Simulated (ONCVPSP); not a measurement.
## Pseudopotential generation for dysprosium: ONCV, PBE, scalar-relativistic.

ONCVPSP 4.0.1 was run on this input:

```
# ATOM AND REFERENCE CONFIGURATION
# atsym  z   nc   nv     iexc    psfile
  Dy 66.00    9    4        4      upf
#
#   n    l    f
    1    0    2.00
    2    0    2.00
    2    1    6.00
    3    0    2.00
    3    1    6.00
    3    2   10.00
    4    0    2.00
    4    1    6.00
    4    2   10.00
    4    3   10.00
    5    0    2.00
    5    1    6.00
    6    0    2.00
#
# PSEUDOPOTENTIAL AND OPTIMIZATION
# lmax
    3
#
#   l,   rc,      ep,       ncon, nbas, qcut
    0    2.50    0.00    5    9    6.00
    1    1.65    0.00    3    6    4.60
    2    1.90    0.13    3    8    4.50
    3    0.95    0.00    4    9   19.00
#
# LOCAL POTENTIAL
# lloc, lpopt,  rc(5),   dvloc0
    4    5    0.70    4.00
#
# VANDERBILT-KLEINMAN-BYLANDER PROJECTORs
# l, nproj, debl
    0    2    2.70
    1    2    3.70
    2    2    1.80
    3    3    3.80
#
# MODEL CORE CHARGE
# icmod, fcfact, rcfact
    1    0.55    0.00
#
# LOG DERIVATIVE ANALYSIS
# epsh1, epsh2, depsh
   -3.00    5.00    0.02
#
# OUTPUT GRID
# rlmax, drl
    6.00    0.01
#
# TEST CONFIGURATIONS
# ncnf
    4
# nvcnf
#   n    l    f
    4
    4    3   10.00
    5    0    2.00
    5    1    6.00
    6    0    1.00
#
    4
    4    3   10.00
    5    0    2.00
    5    1    6.00
    6    0    0.00
#
    4
    4    3    9.00
    5    0    2.00
    5    1    6.00
    6    0    0.00
#
    5
    4    3   10.00
    5    0    2.00
    5    1    6.00
    6    0    0.00
    6    1    1.00
#
```

Command:

```bash
oncvpsp.x < Dy.dat > Dy.out
```

Resulting log (shortened: citation, most of the input echo, consistency checks and plot data are left out):

```
ONCVPSP  (Optimized Norm-Conservinng Vanderbilt PSeudopotential)
scalar-relativistic version 4.0.1

sratom123: lschfb convergence ERROR n,l,iter=   4   3   4
```

The run stopped because the all-electron bound-state solver failed for one shell.

The run took about 0.05 s on one core of a shared server CPU.
